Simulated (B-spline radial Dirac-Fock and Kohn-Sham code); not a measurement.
**The L2-M23M23 Auger spectrum of Md⁵⁺**

System: Md⁵⁺, [Rn] 5f10.

The computed values come from an atomic code on a B-spline grid: Dirac-Fock (average of configuration) total-energy differences with a finite nucleus, the Breit interaction including its frequency dependence, and self-energy and vacuum-polarisation corrections. The two-hole levels come from diagonalising the Coulomb interaction among the jj configurations; intensities are independent-particle Coulomb rates. Kinetic energies are from the vacuum level. Correlation and solid-state effects are left out. Open outer shells are spectators and are not coupled to the holes.

| kinetic energy (eV) | J | leading jj holes (weight) | leading LS term (weight) | intensity (%) |
| --- | --- | --- | --- | --- |
| 13211.0 | 0 | M2M2 (1.00) | ³P0 (0.66) | 30.7 |
| 14675.2 | 2 | M2M3 (1.00) | ¹D2 (0.67) | 46.7 |
| 14688.7 | 1 | M2M3 (1.00) | ³P1 (1.00) | 21.7 |
| 16109.4 | 0 | M3M3 (1.00) | ¹S0 (0.66) | 0.5 |
| 16137.0 | 2 | M3M3 (1.00) | ³P2 (0.67) | 0.4 |

The strongest line, by its leading LS label ¹D2, lies at 14675.2 eV. The mean weight of the leading component is 1.00 in jj and 0.73 in LS coupling, so jj labels describe these levels better.

Run: 96 s of CPU time on 1 thread of Neoverse-N1 (shared host), peak memory 0.63 GiB.
